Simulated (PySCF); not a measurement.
Match the calculated data to a structure.

All candidates are C4H14GaN.

- Triplet: lowest triplet excitation (Tamm–Dancoff): 6.23 eV [TDA wB97X-D/def2-SVPD]
- Rotational structure: rotational constants A, B, C: 2.515, 1.650, 1.638 GHz [PBE0-D3(BJ)/def2-SVP]
- Couplings: largest of the computed one-bond spin–spin couplings (means over like bonds): 13C–1H +130.9 (×3), 13C–1H +115.5 (×9), 15N–1H -64.0 (×2), 15N–13C -3.1 Hz [PBE/pcJ-1 (pcSseg-1 on Ga), spin–dipole term left out for some pairs]
- 13C NMR: chemical shifts (computed TMS as zero) by class: 29.0 (1 C), -9.2 (3 C) ppm [GIAO B3LYP/pcSseg-1 (pcSseg-2 on Ga)]
- XPS: C1s 288.9 (×3), C1s 292.3, N1s 406.5 eV [ΔSCF SCAN, pcX-2 on the ionised atom, pcseg-1 elsewhere, spin-free X2C]
- Polarisability: 90.7 au [wB97X-D/def2-SVPD]

Gas-phase values; electronic properties from PySCF, density fitting. Levels stand in brackets. Isolated species at its PBE0-D3(BJ)/def2-SVP geometry, gas phase. The calculation (core ionisation apart) is non-relativistic and has no spin–orbit coupling, an omission that weighs most on gallium. Each NMR value is the plain mean over a class of atoms that symmetry, rotation or inversion makes alike.

Task: Which candidate is it?
A. `[H][Ga]([H])([H])<-[N](C)(C)CC` (Ga(NMe2Et)H3)
B. `[H][Ga]([H])([H])<-[NH2]C(C)(C)C` (Ga(NH2tBu)H3)
C. `C[NH2]->[Ga]([CH3])([CH3])[CH3]` (Ga(NH2Me)Me3)

Result: C. It is `C[NH2]->[Ga]([CH3])([CH3])[CH3]`. 4 carbons fall into 2 classes; from least to most shielded: carbon bonded to N and 3 H (29.0 ppm), carbon bonded to Ga and 3 H (-9.2 ppm, 3 C). The couplings run between: +130.9 Hz, carbon bonded to N and 3 H and its hydrogen (with 2 like pairs); +115.5 Hz, carbon bonded to Ga and 3 H and its hydrogen (with 8 like pairs); -64.0 Hz, nitrogen bonded to C, Ga and 2 H and its hydrogen (with 1 like pair); -3.1 Hz, nitrogen bonded to C, Ga and 2 H and carbon bonded to N and 3 H. The core levels belong to: C1s 288.9 eV, carbon bonded to Ga and 3 H; C1s 292.3 eV, carbon bonded to N and 3 H; N1s 406.5 eV, nitrogen bonded to C, Ga and 2 H. One atom of each topological class was ionised and stands for its class. No core level of Ga was computed. By its constants the optimised geometry is a nearly prolate symmetric top. NMR values of atoms bound to Ga lack the spin–orbit term that these neighbours bring.

The others, at the same levels:
- `[H][Ga]([H])([H])<-[N](C)(C)CC` fails: it has 3 carbon classes against 2; its computed 13C shifts are 59.3 (1 C), 47.9 (2 C), 14.2 (1 C) ppm, core binding energies are C1s 290.9, C1s 291.9 (×2), C1s 291.9, N1s 406.1 eV and rotational constant A is 2.720 GHz (against 2.515 GHz).
- `[H][Ga]([H])([H])<-[NH2]C(C)(C)C` fails: its computed 13C shifts are 51.7 (1 C), 32.0 (3 C) ppm, core binding energies are C1s 291.1 (×3), C1s 292.2, N1s 406.3 eV and rotational constant A is 4.203 GHz (against 2.515 GHz).

Timing: 11 timed runs behind this (inputs of 20 atoms) took 33 s to 5.9 min of wall time each (median 1.7 min), on one thread of Arm Neoverse V1 or Intel Xeon at 2.5 GHz. Among them: PBE/pcJ-1 Ga:pcSseg-1 indirect spin-spin coupling, 71 s; TDDFT wB97X-D/def2-SVPD, 87 s; B3LYP/pcSseg-1 Ga:pcSseg-2 NMR shielding (3 runs), 33 s to 2 min each; PBE0-D3(BJ)/def2-SVP geometry optimisation (3 runs), 1.7 to 5.9 min each. The times give a sense of scale, and aren't a controlled comparison. The hosts were shared with other jobs, which can slow a run.
